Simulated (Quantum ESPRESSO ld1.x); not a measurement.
Question: The mean radii <r> (bohr) of the occupied orbitals of an atom or ion are listed with their occupations. All-electron calculation, Dirac Kohn-Sham, PBEsol, spin-unpolarised, spherical densities, point nucleus. Program: ld1.x of Quantum ESPRESSO 7.5.

orbital      occ.      <r>
1s1/2           2  0.01193
2s1/2           2  0.04803
2p1/2    0.666667  0.03819
2p3/2     1.33333  0.04890

Name the element and its charge. Open shells, if any, are shared by 2j + 1.

Answer: Z = 100, fermium, charge +94: Fm94+ in [He] 2s2 2p2. The 1s radius gives Z: for a bare nucleus <r> = (2 gamma + 1)/(2Z) with gamma = sqrt(1 - (Z/c)^2), 0.01184 bohr for Z = 100, and screening makes it slightly larger (0.01193 here). The occupations add up to 6, and the charge is Z minus that.

Timing: the calculation behind this took 0.63 s of wall time on one thread (processor not recorded).
